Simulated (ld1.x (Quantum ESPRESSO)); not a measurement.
## Pseudopotential generation for nickel (Ni): ultrasoft, PBE, scalar-relativistic.

```
Element                 : Ni (Z = 28)
Generator               : ld1.x (Quantum ESPRESSO) 7.5
Type                    : ultrasoft
Functional              : PBE
Relativity              : scalar-relativistic
Frozen core             : [Ar]
Valence charge          : 10
Reference configuration : 3d9 4s1 4p0
Partial waves           : 4s (bound): rcut 1.20, rcutus 1.70 bohr; 4s channel at 0.05 Ry: rcut 1.20, rcutus 1.70 bohr; 4p (bound, empty): rcut 2.85, rcutus 3.60 bohr; 4p channel at 3.05 Ry: rcut 2.85, rcutus 3.60 bohr; 3d (bound): rcut 0.80, rcutus 0.85 bohr; 3d channel at 0.05 Ry: rcut 0.80, rcutus 0.85 bohr
Local potential         : all-electron potential smoothed inside 0.80 bohr (lloc = -1)
Core correction         : a·sin(br)/r model core inside 0.65 bohr
Augmentation charge     : PSQ, inside the norm-conserving radii
```

All-electron outer shells of the reference configuration (PBE, scalar-relativistic, ld1.x):

| shell | level (eV) | outermost node (bohr) | outermost maximum (bohr) |
| --- | --- | --- | --- |
| 3s | -106.01 | 0.30 | 0.64 |
| 3p | -66.47 | 0.27 | 0.65 |
| 3d | -4.64 | – | 0.64 |
| 4s | -4.49 | 0.93 | 2.35 |
| 4p | -0.75 | 1.02 | 3.69 |

Q: Does this generation succeed?

A: No. ld1.x (Quantum ESPRESSO) 7.5 stopped with "run_pseudo: Errors in PS-KS equation": the pseudo-atom solver did not find the valence states with the expected number of nodes, which is the usual sign of a ghost state. Before that it printed "Warning: n=1, l=0 expected 0 nodes, found 1".

The run behind this lasted 0.93 s of wall time on one thread (processor not recorded).
